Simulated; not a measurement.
Total energies of MoCp(NO)2F (C5H5FMoN2O2) from the program at PBE-D4/def2-TZVP, gas phase (1 Eh = 27.2114 eV = 2625.5 kJ/mol). The reference geometry is relaxed at PBE-D4/def2-SVP.

```
atom   x (Å)   y (Å)   z (Å)
 Mo1   0.186   0.438  -0.849
  C2  -0.602   0.800   1.382
  C3   0.501  -0.129   1.388
  C4   0.090  -1.306   0.693
  C5  -1.270  -1.111   0.253
  C6  -1.683   0.182   0.688
  H7  -0.608   1.800   1.833
  H8   1.480   0.036   1.857
  H9   0.696  -2.206   0.531
 H10  -1.876  -1.830  -0.312
 H11  -2.645   0.655   0.457
 N12   0.930  -0.696  -2.076
 O13   1.455  -1.590  -2.646
 N14   1.695   1.470  -0.792
 O15   2.721   1.994  -0.521
 F16  -1.069   1.494  -1.886
```

| state | geometry | energy (Eh) |
| --- | --- | --- |
| charge 0 singlet | reference | -621.28730 |
| charge 1 doublet | reference | -620.99710 |
| charge -1 doublet | reference | -621.33052 |
| charge 0 triplet | relaxed at PBE-D4/def2-SVP | -621.24662 |

In the def2 sets Mo takes a core potential; there is no spin–orbit coupling.

(1) Work out the vertical ionisation energy to the doublet.

(2) Work out the vertical electron affinity, to the doublet.

(3) Give the fundamental gap IE − EA, the Mulliken electronegativity (IE + EA)/2 and the hardness (IE − EA)/2.

(4) Which of the charge 0 states is lowest, and how far above it are the others?

(1) E(charge 1 doublet) − E(charge 0 singlet) = -620.99710 − (-621.28730) = 0.29020 Eh = 7.90 eV. For comparison, −ε of the highest occupied level is 5.26 eV at this level, 2.64 eV less.

(2) E(charge 0 singlet) − E(charge -1 doublet) = -621.28730 − (-621.33052) = 0.04322 Eh = 1.18 eV. The basis lacks diffuse functions, which makes affinities too small.

(3) From the values in Eh: IE − EA = 0.29020 − 0.04322 = 0.24698 Eh = 6.72 eV; (IE + EA)/2 = 4.54 eV; (IE − EA)/2 = 3.36 eV. The HOMO–LUMO gap of the same run is 1.42 eV, 5.30 eV smaller than the fundamental gap.

(4) The singlet. triplet: -621.24662 − (-621.28730) = 0.04068 Eh = 106.8 kJ/mol.

At PBE-D4/def2-TZVP the highest occupied level of the charge -1 doublet lies above zero (up to 1.57 eV). By energy differences its removal costs 1.18 eV (vertical, to the charge 0 singlet, at PBE-D4/def2-TZVP); self-interaction error and the lack of diffuse functions both raise the level.

Run times: 4 timed runs behind this (PBE-D4/def2-TZVP single point; inputs of 16 atoms) needed 3.2 to 5 s of wall time each, on one NVIDIA H100 GPU, with 2 threads of AMD EPYC 7R13. Launch command: `dft run in.yaml --threads 2 --pin off --events-out ev --progress --plain --max-ram 22528MiB --backend cuda --devices 0, --max-vram 18GiB`. The hosts and some GPUs were shared, and the program was a development build.
